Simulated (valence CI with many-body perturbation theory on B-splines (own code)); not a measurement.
**E1 transitions of At71+**

Calculated by configuration interaction combined with many-body perturbation theory (CI+MBPT): four valence electrons over a frozen Dirac-Fock core [Ne], a basis of 11 s, 11 p, 9 d, 7 f, 5 g, 2 h, 1 i functions for each j, with the one-electron correlation potential Σ1 (screened to all orders), the two-electron term Σ2, the three-electron term Σ3, Breit, model QED; selected single and double excitations, second order for the rest (own B-spline code, finite nucleus).

No measured spectrum was set against this ion. As an estimate, large intervals hold to a few tenths of a per cent, small ones and those within an open d or f shell to about a per cent.

Lines 1 to 50 of 271 in falling wavelength, among levels below 17420 × 10³ cm⁻¹, chosen from the strongest by gf and those to the six lowest levels. Wavelengths and rates use the calculated energies. Electric multipoles are in the length gauge, E1 and E2 with the static RPA response of the core. Weak lines are less certain than strong ones. Lines between different terms over intervals too small for the method are left out, as are lines whose strength nearly cancels. The highest levels of a list are the least certain.

Levels are named by their leading jj configuration (3d3/2^4 stands for four electrons in 3d with j = 3/2), which in mixed levels can hold well under half, so a name can repeat and another be missing. Letters in brackets count levels of one name in rising energy.

```tsv
λ vac (Å)	Upper	Lower	A (s⁻¹)	log gf	Branch %
80.34	(3s 3p1/2 3d3/2^2) J=3	(3s^2 3d3/2^2) J=2	8.48e+09	-1.24	0.2
72.28	(3s 3p1/2^2 3d3/2) J=2	(3s^2 3p1/2 3d3/2) J=1	1.10e+10	-1.37	13.5
70.96	(3s 3p1/2 3p3/2 3d5/2) J=4 [a]	(3s^2 3p3/2 3d5/2) J=4	4.41e+09	-1.52	12.5
69.83	(3s 3p1/2 3p3/2 3d3/2) J=4	(3s^2 3p3/2 3d3/2) J=3	1.50e+10	-1.00	26.4
67.37	(3p1/2^2 3p3/2 3d3/2) J=3	(3s 3p1/2 3p3/2 3d3/2) J=2 [d]	1.13e+10	-1.27	0.4
64.90	(3s 3p1/2 3p3/2 3d5/2) J=4 [b]	(3s^2 3p3/2 3d5/2) J=3	9.99e+09	-1.25	1.2
64.15	(3s 3p1/2 3p3/2 3d3/2) J=3 [b]	(3s^2 3p3/2 3d3/2) J=2	6.41e+09	-1.56	0.1
61.34	(3s 3p1/2 3p3/2 3d5/2) J=5	(3s^2 3p3/2 3d5/2) J=4	3.12e+10	-0.71	99.7
61.23	(3s 3p1/2^2 3p3/2) J=2	(3s^2 3p1/2 3p3/2) J=2	1.90e+10	-1.27	44.4
60.83	(3s 3p1/2 3p3/2^2) J=3	(3s^2 3p3/2^2) J=2	2.23e+10	-1.06	1.8
60.74	(3s 3p1/2 3p3/2 3d3/2) J=2 [c]	(3s^2 3p3/2 3d3/2) J=1	1.13e+10	-1.50	0.1
60.41	(3s 3p1/2 3p3/2 3d3/2) J=1 [c]	(3s^2 3p3/2 3d3/2) J=1	2.12e+10	-1.46	0.2
59.77	(3s 3p1/2 3p3/2 3d5/2) J=4 [c]	(3s^2 3p3/2 3d5/2) J=3	2.05e+10	-1.00	0.5
58.83	(3s 3p1/2^2 3d5/2) J=3	(3s^2 3p1/2 3d5/2) J=3	2.59e+10	-1.03	5.0
58.74	(3s 3p1/2 3p3/2 3d5/2) J=3 [b]	(3s^2 3p3/2 3d5/2) J=2	2.73e+10	-1.00	1.9
58.65	(3s 3p1/2 3p3/2 3d3/2) J=3 [a]	(3s 3p1/2 3p3/2^2) J=2 [b]	7.93e+09	-1.54	3.3
58.48	(3s 3p1/2 3p3/2 3d5/2) J=1 [c]	(3s^2 3p3/2 3d5/2) J=1	2.84e+10	-1.36	1.4
58.33	(3s 3p1/2 3p3/2 3d5/2) J=1 [a]	(3s^2 3p3/2 3d5/2) J=2	1.94e+10	-1.53	2.0
58.32	(3s 3p1/2 3p3/2 3d3/2) J=3 [c]	(3s^2 3p3/2 3d3/2) J=3	3.09e+10	-0.96	0.4
58.22	(3s 3p1/2^2 3d5/2) J=3	(3s^2 3p1/2 3d5/2) J=2	4.18e+10	-0.83	8.1
58.15	(3s 3p1/2^2 3p3/2) J=2	(3s^2 3p1/2 3p3/2) J=1	2.37e+10	-1.22	55.6
58.03	(3s 3p1/2 3p3/2 3d5/2) J=2 [c]	(3s^2 3p3/2 3d5/2) J=1	1.99e+10	-1.30	0.7
57.91	(3p1/2^2 3p3/2 3d3/2) J=0	(3s 3p1/2 3p3/2 3d3/2) J=1 [b]	6.23e+10	-1.50	3.5
57.44	(3p1/2^2 3p3/2 3d3/2) J=1	(3s 3p1/2 3p3/2 3d3/2) J=1 [c]	3.20e+10	-1.32	1.1
57.26	(3p1/2^2 3p3/2 3d3/2) J=3	(3s 3p1/2 3p3/2 3d3/2) J=3 [c]	3.20e+10	-0.96	1.2
57.15	(3p1/2^2 3p3/2 3d3/2) J=1	(3s 3p1/2 3p3/2 3d3/2) J=2 [c]	2.06e+10	-1.52	0.7
56.72	(3s 3p1/2^2 3d3/2) J=1	(3s^2 3p1/2 3d3/2) J=2	5.25e+10	-1.12	62.5
56.35	(3s 3p1/2 3p3/2 3d5/2) J=2 [b]	(3s^2 3p3/2 3d5/2) J=2	2.69e+10	-1.19	1.1
56.13	(3p1/2^2 3p3/2^2) J=2	(3s 3p1/2 3p3/2^2) J=1 [a]	1.79e+10	-1.37	0.5
55.63	(3p1/2^2 3p3/2^2) J=2	(3s 3p1/2 3p3/2^2) J=2 [b]	2.42e+10	-1.25	0.7
55.23	(3s 3p1/2 3p3/2 3d5/2) J=2 [d]	(3s^2 3p3/2 3d5/2) J=1	2.37e+10	-1.27	0.2
54.78	(3s 3p1/2 3p3/2 3d5/2) J=3 [d]	(3s^2 3p3/2 3d5/2) J=3	3.39e+10	-0.97	0.6
54.69	(3s 3p1/2 3p3/2 3d5/2) J=2 [c]	(3s^2 3p3/2 3d5/2) J=3	2.60e+10	-1.23	0.9
54.48	(3s 3p1/2^2 3d5/2) J=2	(3s^2 3p1/2 3d5/2) J=3	5.81e+10	-0.89	10.4
54.46	(3s 3p1/2^2 3d3/2) J=2	(3s^2 3p1/2 3d3/2) J=2	4.14e+10	-1.04	50.9
54.33	(3s 3p1/2 3p3/2 3d5/2) J=4 [b]	(3s^2 3p3/2 3d5/2) J=4	1.33e+10	-1.28	1.5
54.10	(3s 3p1/2 3d3/2^2) J=2	(3s 3p1/2 3p3/2 3d3/2) J=3 [b]	1.68e+10	-1.43	0.5
53.97	(3s 3p1/2^2 3d5/2) J=2	(3s^2 3p1/2 3d5/2) J=2	1.46e+10	-1.50	2.6
53.34	(3s 3p1/2 3p3/2^2) J=2 [b]	(3s^2 3p3/2^2) J=2	3.82e+10	-1.09	0.9
53.22	(3s 3p1/2^2 3p3/2) J=1	(3s^2 3p1/2 3p3/2) J=2	6.22e+10	-1.10	2.9
52.89	(3s 3p1/2 3p3/2^2) J=1 [a]	(3s^2 3p3/2^2) J=2	3.04e+10	-1.42	0.9
52.41	(3p1/2^2 3p3/2 3d3/2) J=1	(3s 3p1/2 3p3/2 3d3/2) J=2 [b]	2.46e+10	-1.52	0.8
52.28	(3s 3p1/2 3p3/2 3d3/2) J=1 [d]	(3s^2 3p3/2 3d3/2) J=2	2.91e+10	-1.45	0.2
52.26	(3s 3p1/2^2 3d3/2) J=1	(3s 3p1/2^2 3p3/2) J=1	2.21e+10	-1.57	26.2
52.22	(3s 3p1/2 3d3/2^2) J=3	(3s 3p1/2 3p3/2 3d3/2) J=2 [c]	1.06e+10	-1.52	0.2
52.20	(3s 3p1/2 3p3/2 3d5/2) J=2 [d]	(3s^2 3p3/2 3d5/2) J=3	2.08e+10	-1.37	0.2
52.13	(3s 3p1/2 3d3/2^2) J=3	(3s 3p1/2 3p3/2 3d3/2) J=3 [c]	1.03e+10	-1.53	0.2
52.03	(3p1/2^2 3p3/2^2) J=0	(3s 3p1/2 3p3/2^2) J=1 [a]	1.17e+11	-1.32	2.7
51.99	(3s 3p1/2 3d3/2^2) J=2	(3s 3p1/2 3p3/2 3d3/2) J=2 [b]	3.23e+10	-1.18	0.9
51.42	(3s 3p1/2 3p3/2 3d5/2) J=3 [c]	(3s^2 3p3/2 3d5/2) J=4	4.78e+10	-0.88	0.8
```

(1) How does gf follow from A for the line at 60.74 Å?

Results:

(1) gf = 1.4992 × (2J+1)_upper × A / σ², with σ = 1646327 cm⁻¹ and 2J+1 = 5: gf = 0.0313.

The run behind this took 3.5 min of wall time on one thread of Arm Neoverse V1. The host was shared with other jobs.
